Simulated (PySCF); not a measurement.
Computed with PySCF with PBE-D3(BJ)/def2-TZVP // PBE0-D3(BJ)/def2-TZVP. Isolated molecules, 0 K electronic values unless said otherwise. One relaxed conformer stands for a flexible species; it need not be the lowest. 

Reference species (SMILES): `C(CN)=C` (neutral, multiplicity 1).

```json
{
 "LUMO": "-0.65 eV"
}
```

Changed species: `[H]/N=C\CC` (C–C–C–N torsion 122°).

Predict the effect on the LUMO.

the LUMO decreases by 0.52 eV, to -1.17 eV.
